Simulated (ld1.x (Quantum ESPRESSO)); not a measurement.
**Building the ultrasoft potential for thorium (LDA (PZ), scalar-relativistic).**

| Property | Result |
| --- | --- |
| Element | Th (Z = 90) |
| Generator | ld1.x (Quantum ESPRESSO) 7.5 |
| Type | ultrasoft |
| Functional | LDA (PZ) |
| Relativity | scalar-relativistic |
| Frozen core | [Xe] 4f14 5d10 6s2 |
| Valence charge | 10 |
| Reference configuration | 5f0 6p6 6d2 7s1.5 7p0.5 |
| Partial waves | 7s (bound): rcut 2.90, rcutus 3.50 bohr; 7s channel at -0.05 Ry: rcut 2.90, rcutus 3.50 bohr; 6p (bound): rcut 2.40, rcutus 2.75 bohr; 7p (bound): rcut 2.40, rcutus 2.75 bohr; 6d (bound): rcut 2.55, rcutus 2.90 bohr; 6d channel at 0.05 Ry: rcut 2.55, rcutus 2.90 bohr; 5f (bound, empty): rcut 1.70, rcutus 2.10 bohr; 5f channel at 0.35 Ry: rcut 1.70, rcutus 2.10 bohr |
| Local potential | all-electron potential smoothed inside 2.85 bohr (lloc = -1) |
| Core correction | none |
| Augmentation charge | PSQ, inside the norm-conserving radii |

Q: Does the generator finish with these settings?

A: No. ld1.x (Quantum ESPRESSO) 7.5 stopped with "chargeps: negative rho": the pseudo-density turned negative during the self-consistent test, most likely because a state had been found with a wrong node count and its wave set to zero before. Before that it printed "Warning: n=1, l=0 expected 0 nodes, found 1".

The calculation behind this lasted 0.27 s of wall time on one thread (processor not recorded).
